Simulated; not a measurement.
Species: C$_{2}$H$_{4}$N$_{2}$, SMILES `NC#CN` (charge 0, multiplicity 1).

Problem. Give a relaxed geometry from B3LYP-D3(BJ)/def2-TZVP.

Solution. Several could match; the one computed here: the end point of this relaxation (other conformers can exist; outside a Z-matrix the atoms follow the SMILES, hydrogens last).
Cartesian coordinates (Å) in one orientation:
```xyz
8

N     -1.291     0.693     1.289
C     -0.418     0.209     0.385
C      0.354    -0.180    -0.457
N      1.166    -0.636    -1.429
H     -0.920     0.950     2.191
H     -2.186     0.232     1.349
H      1.821    -1.360    -1.176
H      1.562     0.052    -2.052
```
